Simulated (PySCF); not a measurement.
# WCp(SnMe3)(CO)3: computed shieldings and shifts

WCp(SnMe3)(CO)3, C11H14O3SnW, point group C1.

Cartesian coordinates in Å; atom numbers follow the order of the lines, from 1:
```xyz
30

W    -1.3463   -0.0061    0.3295
C     0.1033    0.0006    2.2254
C    -0.6913   -1.1812    2.2767
C    -2.0509   -0.7921    2.4167
C    -2.0976    0.6385    2.4491
C    -0.7672    1.1231    2.3324
H     1.1899    0.0383    2.1679
H    -0.3181   -2.2032    2.2287
H    -2.9014   -1.4651    2.5125
H    -2.9911    1.2474    2.5774
H    -0.4629    2.1686    2.3351
Sn    1.1781    0.0234   -1.0388
C     0.9741    0.0329   -3.1811
C     2.2574    1.7950   -0.4266
C     2.2741   -1.7422   -0.4393
H     1.9642    0.0319   -3.6598
H     0.4245    0.9308   -3.4964
H     0.4189   -0.8589   -3.5039
H     1.6758    2.6876   -0.6967
H     2.4308    1.7969    0.6591
H     3.2294    1.8341   -0.9402
H     2.4315   -1.7585    0.6488
H     1.7087   -2.6383   -0.7316
H     3.2543   -1.7607   -0.9384
C    -1.2000    1.5759   -0.8571
O    -1.1259    2.5431   -1.4884
C    -3.1686   -0.0024   -0.4560
O    -4.2430   -0.0010   -0.8693
C    -1.1883   -1.5536   -0.8982
O    -1.1059   -2.5058   -1.5507
```

GIAO calculations in PySCF 2.14.0 with density-fitted response routines on the PBE0-D3(BJ)/def2-SVP structure: isolated species, scalar relativity only through the core potential, equivalent atoms averaged; basis pcSseg-1 (def2-TZVP on Sn, def2-TZVP on W).

**Question.** Give the isotropic shieldings (ppm) with KT2, PBE0.

**Answer.** 
| atoms | environment | KT2 | PBE0 |
| --- | --- | --- | --- |
| O28 | oxygen bonded to C | -107.4 | -126.9 |
| O26/O30 | oxygen bonded to C | -83.7 | -100.0 |
| C27 | carbon bonded to O, W | -38.8 | -62.0 |
| C25/C29 | carbon bonded to O, W | -31.9 | -53.9 |
| C2/C3/C4/C5/C6 | carbon bonded to 2 C, W, H | 98.3 | 92.0 |
| C13/C14/C15 | carbon bonded to Sn, 3 H | 184.8 | 188.3 |
| H7/H8/H9/H10/H11 | hydrogen on a carbon bonded to 2 C, W | 26.16 | 26.16 |
| H16/H17/H18/H19/H20/H21/H22/H23/H24 | hydrogen on a carbon bonded to Sn | 30.79 | 30.97 |
| HOMO–LUMO gap (eV) | – | 3.52 | 5.23 |

**Question.** And the chemical shifts, against references computed in the same way?

**Answer.** 
| atoms | nucleus, reference | KT2 | PBE0 |
| --- | --- | --- | --- |
| O28 | 17O, H2O | 438.1 | 461.5 |
| O26/O30 | 17O, H2O | 414.3 | 434.6 |
| C27 | 13C, TMS | 222.0 | 246.4 |
| C25/C29 | 13C, TMS | 215.1 | 238.3 |
| C2/C3/C4/C5/C6 | 13C, TMS | 84.9 | 92.4 |
| C13/C14/C15 | 13C, TMS | -1.5 | -3.9 |
| H7/H8/H9/H10/H11 | 1H, TMS | 5.02 | 5.10 |
| H16/H17/H18/H19/H20/H21/H22/H23/H24 | 1H, TMS | 0.39 | 0.30 |

**Question.** Which part of the shielding of O28 depends on the functional?

**Answer.** Diamagnetic: KT2 403, PBE0 401 ppm; paramagnetic: KT2 -510, PBE0 -528 ppm. The diamagnetic part, set mainly by inner electrons, hardly moves; the paramagnetic part goes with low-lying magnetically allowed excitations and carries the spread.

Sn, W is described by an effective core potential, so it has no shielding of its own here; spin–orbit effects on the atoms bonded to it, which can be large, are absent, and the values of these neighbours are rough. Unscaled 17O shifts of doubly bonded oxygen tend to come out too high, by tens of ppm or more. Experimental scales use liquid or dissolved standards, which lie at an offset from isolated H2O (liquid H2O: subtract about 36 ppm).

Time and hardware: of two timed runs behind this (inputs of 30 atoms), the shorter took 2.4 min of wall time and the longer 3 min, on 2 threads of Intel Xeon 6975P-C. The hosts were shared with other jobs, which can slow a run.
